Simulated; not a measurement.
The cluster MgC4⁺. Charge 1, multiplicity 2. Geometry relaxed at PBE0-D4/def2-SVP.

```xyz
5

Mg   -2.7942    0.8365   -0.9932
C     2.4278   -0.7262    0.8615
C    -1.0359    0.3097   -0.3673
C     0.0827   -0.0250    0.0300
C     1.3196   -0.3950    0.4690
```

The structure comes from a short search, and lower isomers may exist.

(1) Estimate the harmonic wavenumbers at UKS PBE0-D4/def2-SVP (unscaled). Is this a minimum?

Answers

(1) 106, 106, 263, 263, 481, 533, 533, 1051, 2138, 2257 cm⁻¹. Yes, no mode is imaginary beyond noise. Zero-point energy 46.3 kJ/mol. It took 22 s on 4 threads of Arm Neoverse V1 on a shared host.
